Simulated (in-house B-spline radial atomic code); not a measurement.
# Ionising Cf LXVII (Cf66+) with different functionals

Computed with a B-spline radial code for spherical atoms: scalar-relativistic (spin-free X2C) Hamiltonian, Fermi nucleus of rms radius 5.84348 fm, spin-polarised at highest spin, spherical fractional occupations for the functionals. The ionisation energy is the difference of two self-consistent energies, [Ar] 3d10 4s2 4p2 → [Ar] 3d10 4s2 4p1, without Breit or QED terms; ε is the level of the shell that loses the electron (its least bound occupied spin orbital). There is no spin-orbit coupling in this Hamiltonian.

Hybrids are left out here: with spherical fractional occupations of an open shell their exact exchange keeps a self-interaction that integer-occupation calculations don't have.

```
  method      rung  ΔSCF (eV)  -ε(4p) (eV)
LDA PW92       LDA     4800.8       4759.9
LDA VWN5       LDA     4800.8       4759.9
    OLYP       GGA     4804.0       4764.1
 revTPSS  meta-GGA     4800.2       4760.3
  r2SCAN  meta-GGA     4801.1       4761.8
```

(1) How do they compare with the NIST value?

Answers

(1) NIST lists 5100 eV ± 40 (tabulated theory, ground level to ground level). Errors run from -299.8 to -296.0 eV. The correlated functionals all miss on the same side by more than they spread, so the cause is common to them (spin-orbit coupling, Breit-QED terms, multiplet and fine-structure energies, or a listed next ion that isn't the cheapest removal here) and closeness doesn't rank the functionals.

Run times: 5 timed runs behind this took 0.24 to 0.5 s of wall time each (median 0.28 s), on one thread (processor not recorded).
